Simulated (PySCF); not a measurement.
Several orderings of computed values.

All species are isolated and taken at one optimised geometry, non-relativistic unless stated. Electronic properties by PySCF.

Dipoles, sizes and rotational constants follow the conformer. The torsions of the flexible species, by atom-mapped SMILES:
- `[CH3:1][O:2][C@@H:3]1[SiH2:4][Si@H:5]([F:6])[C@H:7]1[CH3:8]`: C1–O2–C3–Si4 -174°
- `[CH3:1][C:2](=[O:3])[SiH2:4][C:5]([SiH3:6])([SiH3:7])[CH:8]=[O:9]`: C1–C2–Si4–C5 146°, C2–Si4–C5–Si6 40°, Si4–C5–C8–O9 7°
- `[CH3:1][C:2](=[O:3])[NH:4][CH2:5][CH:6]1[CH2:7][CH2:8][CH2:9]1`: C1–C2–N4–C5 -176°, C2–N4–C5–C6 109°, N4–C5–C6–C7 74°
- `[CH2:1]=[CH:2][n:3]1[n:4][cH:5][n:6][c:7]1[CH:8]([CH3:9])[CH3:10]`: C1–C2–N3–N4 1°, N6–C7–C8–C9 93°
- `[cH:1]1[cH:2][c:3]([SiH:4]2[CH2:5][CH2:6]2)[cH:7][cH:8][n:9]1`: C2–C3–Si4–C5 153°
- `[CH3:1][CH2:2][C@@H:3]([F:4])[C:5](=[O:6])[O:7][CH:8]1[CH2:9][CH2:10]1`: C1–C2–C3–F4 -64°, C2–C3–C5–O6 69°, C3–C5–O7–C8 179°, C5–O7–C8–C9 147°
- `[CH3:1][C@@H:2]([OH:3])/[C:4]=[CH:5]\[CH2:6][F:7]`: C1–C2–C4–C5 -89°, C4–C5–C6–F7 -134°, H–O3–C2–C1 -176°
- `[CH2:1]=[CH:2][CH2:3][C@:4]([CH3:5])([O:6][CH3:7])[C:8](=[O:9])[F:10]`: C1–C2–C3–C4 120°, C2–C3–C4–C5 -173°, C3–C4–O6–C7 177°, C3–C4–C8–O9 114°

The conformers of `COC1(C(=O)F)CCCC1` and `C=N[C@@H]1CCC[C@@H]1OC` aren't listed.

Question: Rank by HOMO–LUMO gap, lowest first (PBE0/pcSseg-1 at GFN2-xTB geometries).
A. `C=Cn1ncnc1C(C)C`
B. `CC(=O)[SiH2]C([SiH3])([SiH3])C=O`
C. `CO[C@@H]1[SiH2][Si@H](F)[C@H]1C`
D. `C=N[C@@H]1CCC[C@@H]1OC`
E. `c1cc([SiH]2CC2)ccn1`
F. `CC(=O)NCC1CCC1`
G. `COC1(C(=O)F)CCCC1`

Answer: E (5.53 eV), B (5.95 eV), A (6.19 eV), C (6.36 eV), D (7.01 eV), G (7.33 eV), F (8.06 eV).

By how much do the two ends of that ranking differ?

By 2.53 eV, between `CC(=O)NCC1CCC1` and `c1cc([SiH]2CC2)ccn1`.

Question: Rank by dipole moment, lowest first (PBE0/pcSseg-1 at GFN2-xTB geometries).
A. `C[C@H]1[C@@H]([SiH2][Si@@H]1F)OC`
B. `n1ccc([SiH]2CC2)cc1`
C. `CC[C@@H](F)C(=O)OC1CC1`
D. `C1CC(CNC(=O)C)C1`
E. `C=Cn1ncnc1C(C)C`
F. `CC(=O)[SiH2]C([SiH3])([SiH3])C=O`

Answer: C (1.07 D), F (1.81 D), B (1.98 D), A (2.35 D), E (2.71 D), D (3.75 D).

Question: Rank by smallest rotational constant, highest first (GFN2-xTB).
A. `CO[C@](C)(C(F)=O)CC=C`
B. `C[C@@H](O)/[C]=C\CF` [radical]
C. `C=CN1N=CN=C1C(C)C`
D. `c1cc([SiH]2CC2)ccn1`

Answer: B (1.243 GHz), A (0.989 GHz), C (0.820 GHz), D (0.716 GHz).

Question: Rank by HOMO energy, lowest first (PBE0/pcSseg-1 at GFN2-xTB geometries).
A. `C[C@@H]1[Si@@H](F)[SiH2][C@H]1OC`
B. `CC[C@@H](F)C(=O)OC1CC1`
C. `COC1(C(=O)F)CCCC1`
D. `C=N[C@@H]1CCC[C@@H]1OC`

Answer: B (-8.01 eV), C (-7.75 eV), A (-7.24 eV), D (-6.98 eV).

By how much do the two ends of that ranking differ?

By 1.03 eV, between `C=N[C@@H]1CCC[C@@H]1OC` and `CC[C@@H](F)C(=O)OC1CC1`.

Run times: 10 timed runs behind this (inputs of 15 to 22 atoms) needed 38 s to 4.8 min of wall time each (median 83 s), on one thread of various Arm Neoverse and Intel Xeon processors (where recorded). Some hosts were shared, so the times are rough.
